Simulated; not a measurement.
Species: Ds0.75+. Configuration: [Hg] 5f14 6p(up 3, down 2.25) 6d9 7s1 (fractional occupations, a model configuration). All-electron calculation, non-relativistic Kohn-Sham, LDA (Slater exchange, Perdew-Wang correlation), spin-polarised, spherical densities, point nucleus; open shells are filled with parallel spins first (spin-orbit coupling, left out, can overturn this in heavy ions); relativity is left out, which matters for an element this heavy. Program: a radial shooting solver on a logarithmic mesh with Libxc functionals.

Normalised radial functions P(r) = r R(r), r in bohr:

```
   r/bohr * 6p up, o 6d up, + 7s down (the largest magnitude, 1.04, reaches the edge; | marks zero, & curves that meet)
0.0008636                             &
 0.001013                             &
 0.001189                             &
 0.001396                             &+
 0.001638                             &+
 0.001922                             &+
 0.002256                             &+
 0.002626                             &+
 0.003081                             &+
 0.003616                             &+
 0.004243                             o&
  0.00498                             o&
 0.005844                             o&
 0.006858                             o&
 0.008048                             o+*
 0.009444                             o+*
  0.01108                             o+ *
  0.01301                             o+ *
  0.01526                             &   *
  0.01791                             +o  *
  0.02102                            +|o   *
  0.02466                            +|o   *
  0.02894                           + | o  *
  0.03397                           + |  o *
  0.03986                           + |  o*
  0.04678                           + | * o
  0.05489                            +*    o
  0.06442                          *  +    o
  0.07499                       *     |+   o
    0.088                      *      | +  o
   0.1033                      *      |  &
   0.1212                        *    |o+
   0.1422                           o*|+
   0.1669                        o   +|   *
   0.1959                      o   +  |        *
   0.2298                      o  +   |         *
   0.2697                        o +  |      *
   0.3165                             &*
   0.3714                     *       |  + o
   0.4359               *             |    +    o
   0.5115               *             |    +     o
   0.6003                    *        | +     o
   0.7044                           + | &
   0.8266                       +o    |             *
   0.9701                o    +       |                      *
    1.138          o           +      |                          *
    1.336       o                  +  |                         *
    1.568       o                     |  +                 *
     1.84         o                   |        +     *
    2.142             o               |         *  +
    2.513                 o           |    *          +
    2.949                    o        |  *            +
    3.461                        o    |*             +
    4.062                          o  *           +
    4.767                           o *        +
    5.594                            o*     +
    6.564                             &  +
    7.703                             & +
     9.04                             &+
    10.61                             &
```

6p up: eigenvalue -53.157 eV, 4 radial nodes at r = 0.0540, 0.146, 0.321, 0.686 bohr, <r> = 1.32 bohr, 90 % of the charge inside 1.89 bohr. 6d up: eigenvalue -16.162 eV, 3 radial nodes at r = 0.126, 0.316, 0.741 bohr, <r> = 1.77 bohr, 90 % of the charge inside 2.66 bohr. 7s down (empty): eigenvalue -8.850 eV, 6 radial nodes at r = 0.0173, 0.0635, 0.153, 0.320, 0.646, 1.44 bohr, <r> = 3.29 bohr, 90 % of the charge inside 4.81 bohr.

Run time: the run behind this took 0.29 s on one thread (processor not recorded).
